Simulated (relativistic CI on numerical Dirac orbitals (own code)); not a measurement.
# Level scheme of Sg8+

Method of calculation: Dirac-Coulomb-Breit CI, orbitals from a KLI potential per configuration, a model potential for QED, unscaled Slater integrals (own radial code, finite nucleus).

Configurations in the expansion (outside the closed core [Xe] 4f14): 5d10.5f12.6s2.6p6, 5d10.5f13.6s2.6p5, 5d10.5f12.6s2.6p5.6d, 5d10.5f11.6s2.6p6.6d, 5d10.5f13.6s.6p6, 5d10.5f11.6s2.6p6.7s, 5d10.5f11.6s2.6p6.5g, 5d10.5f12.6s2.6p5.7s, 5d10.5f12.6s.6p6.6d, 5d10.5f12.6s2.6p5.6g, 5d10.5f12.6s.6p6.6f, 5d10.5f11.6s2.6p6.7d, 5d10.5f11.6s2.6p6.8s, 5d9.5f13.6s2.6p6, 5d10.5f12.6s2.6p5.8s, 5d10.5f13.6p6.6d, 5d10.5f13.6p6.7s, 5d10.5f14.6p6, 5d10.5f14.6p5.6d. Double excitations out of closed p, d and f shells are left out; levels of such configurations are missing from the list, as are those of other unlisted configurations, and high levels can miss mixing partners.

```tsv
No.	Configuration	Term	J	E (cm⁻¹)	%	Next component (%)
1	5d10.5f13.6s2.6p5	3F	4	0	64	12 1G
2	5d10.5f13.6s2.6p5	1F	3	2883	51	35 3D
3	5d10.5f13.6s2.6p5	3G	5	5741	100	
4	5d10.5f12.6s2.6p6	3H	6	9414	96	4 1I
5	5d10.5f12.6s2.6p6	3F	4	16820	45	31 1G
6	5d10.5f13.6s2.6p5	1D	2	18282	48	23 3D
7	5d10.5f13.6s2.6p5	3F	3	27966	52	19 3G
8	5d10.5f13.6s2.6p5	3D	2	31409	38	22 5d10.5f12.6s2.6p6 1D
9	5d10.5f12.6s2.6p6	3H	5	37378	100	
10	5d10.5f13.6s2.6p5	3F	2	39162	41	16 5d10.5f12.6s2.6p6 1D
11	5d10.5f12.6s2.6p6	3F	4	39286	31	24 5d10.5f13.6s2.6p5 1G
12	5d10.5f13.6s2.6p5	3D	1	45247	100	
13	5d10.5f12.6s2.6p6	3F	3	45734	93	3 5d10.5f13.6s2.6p5 3F
14	5d10.5f13.6s2.6p5	3G	4	47635	29	25 5d10.5f12.6s2.6p6 3H
15	5d10.5f12.6s2.6p6	3P	0	58355	75	24 1S
16	5d10.5f12.6s2.6p6	3P	2	60574	54	45 3F
17	5d10.5f12.6s2.6p6	1I	6	66687	96	4 3H
18	5d10.5f12.6s2.6p6	3H	4	70738	60	33 1G
19	5d10.5f12.6s2.6p6	3P	1	71283	100	
20	5d10.5f12.6s2.6p6	1D	2	87545	49	27 3P
21	5d10.5f12.6s2.6p6	1S	0	129212	75	24 3P
22	5d10.5f13.6s2.6p5	3D	3	250919	58	27 3F
23	5d10.5f13.6s2.6p5	3G	4	256373	39	38 1G
24	5d10.5f13.6s2.6p5	3G	3	274038	75	18 1F
25	5d10.5f13.6s2.6p5	3F	2	288876	39	38 1D
26	5f12(3H).6p5<4I°>.6d	5G°	6	303489	69	17 5H°
27	5f12(3F).6p5<4G°>.6d	5D°	4	310667	27	25 3F°
28	5f12(3H).6p5<4H°>.6d	5F°	5	312071	41	25 5G°
29	5f12(3H).6p5<4I°>.6d	5H°	7	316409	37	28 5I°
30	5f12(3H).6p5<2H°>.6d	3I°	6	316470	26	20 5G°
```

Energies count from the lowest computed level; ° marks odd parity. Percentages are summed over parent terms; the parents shown are those of the largest component, closed shells are left out there, and <> holds an intermediate term.

The mean weight of the leading LS term, summed over parents, in these 30 levels is 60 %, and that of the leading jj configuration (from the same eigenvectors) 87 %, so jj coupling describes them better and the LS labels are nominal.

At this charge configurations can still be misplaced by up to about 7 % of their energy. Levels and lines within the n = 5 or 6 shells can be off by up to 10 % or somewhat more, and those that change n by about 2 %, since core polarisation is missing. Levels that differ in their count of f electrons can be misplaced by several ten thousand cm⁻¹, since the correlation energy of f electrons is missing or only estimated; rates across such gaps can be off by orders of magnitude. The computed lowest level isn't the tabulated ground level, which NIST ASD gives as 5f12 3H6.

LS names give the leading component of a level, which can be under half, so a name can repeat, a term be missing and a line seem to break the LS rules.

Time and hardware: the run behind this needed 6.8 s (wall time) on one thread of Intel Xeon Platinum 8375C (Ice Lake). The host was shared with other jobs, which can slow a run.
